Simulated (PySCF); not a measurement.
# Trend along group 14: MAt molecules

PBE0 with double-zeta basis sets in PySCF, for the lowest determinant that a PBE0 search found; no spin–orbit coupling. De refers to high-spin ground-configuration atoms. A positive dipole means M(−)At(+).

| M | basis | state (unpaired electrons) | Re (Å) | ωe (cm⁻¹) | De (eV) | μ (D) |
| --- | --- | --- | --- | --- | --- | --- |
| C | def2-SVP | doublet (π ↑) | 2.148 | 592 | 2.63 | 2.01 |
| Si | cc-pV(D+d)Z/cc-pVDZ-PP | doublet (π ↑) | 2.551 | 333 | 3.01 | -0.40 |
| Ge | def2-SVP | doublet (π ↑) | 2.625 | 217 | 2.91 | -0.97 |
| Sn | def2-SVP | doublet (π ↑) | 2.820 | 171 | 2.81 | -2.03 |
| Pb | def2-SVP | doublet (π ↑) | 2.903 | 140 | 2.75 | -2.97 |

The shortest bond is that of AtC (2.148 Å), the longest that of AtPb (2.903 Å).

The rows differ in basis set, which adds steps of its own.

Down a group the atoms grow and get heavier, so bonds lengthen and wavenumbers fall; this series shows no clear exception.

These are scalar-relativistic numbers at best; spin–orbit coupling would shift them, the dissociation energy most. States were picked by a PBE0 search and need not be the measured ground states.
